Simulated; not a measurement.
Ti(OtBu)F3 (C4H9F3OTi), relaxed as a singlet with RKS r2SCAN-D4/def2-SVP, starting from the GFN2-xTB geometry. Force threshold 0.02 eV/Å.

Start:

```xyz
18

Ti    1.811   -1.412   -0.497
O     0.450   -0.975    0.384
C    -0.396    0.139    0.247
C    -0.946    0.134   -1.189
C    -1.531    0.026    1.271
C     0.446    1.400    0.494
H    -1.680    0.925   -1.325
H    -0.121    0.277   -1.895
H    -1.417   -0.831   -1.387
H    -2.089   -0.891    1.096
H    -2.204    0.876    1.195
H    -1.112   -0.012    2.274
H     1.225    1.474   -0.272
H     0.922    1.326    1.474
H    -0.175    2.292    0.464
F     2.322   -2.878    0.231
F     3.039   -0.219   -0.406
F     1.455   -1.650   -2.157
```

```csv
step,energy (eV),largest force component (eV/Å),SCF passes
1,-37594.2947,2.662,24
2,-37594.6240,0.716,22
3,-37594.6788,0.468,23
4,-37594.6866,0.322,22
5,-37594.6931,0.140,23
6,-37594.6984,0.072,23
7,-37594.6994,0.091,23
8,-37594.7003,0.046,22
9,-37594.7005,0.047,22
10,-37594.7006,0.031,23
11,-37594.7007,0.010,16
```

Force components are those of the run's own axes.

End:

```xyz
18

Ti    1.9578   -1.6370   -0.4481
O     0.5435   -0.8061    0.1476
C    -0.4193    0.2592    0.1667
C    -1.0723    0.3078   -1.2126
C    -1.4312   -0.0801    1.2575
C     0.3364    1.5484    0.4788
H    -1.8294    1.1063   -1.2531
H    -0.3179    0.5031   -1.9909
H    -1.5629   -0.6511   -1.4387
H    -1.9260   -1.0379    1.0374
H    -2.2000    0.7053    1.3243
H    -0.9294   -0.1643    2.2331
H     1.1045    1.7404   -0.2868
H     0.8346    1.4737    1.4574
H    -0.3551    2.4050    0.5029
F     2.2555   -3.0688    0.5166
F     3.3210   -0.5396   -0.3665
F     1.6899   -2.0645   -2.1256
```

By distances, no bond broke or formed. The bond that changes most is Ti1–O2, from 1.68 to 1.75 Å (atoms count from 1).

No frequencies were taken in this run, so the end may be a saddle point.

Hardware: 4 threads of Arm Neoverse V1 on a shared host. Wall time 58 s.
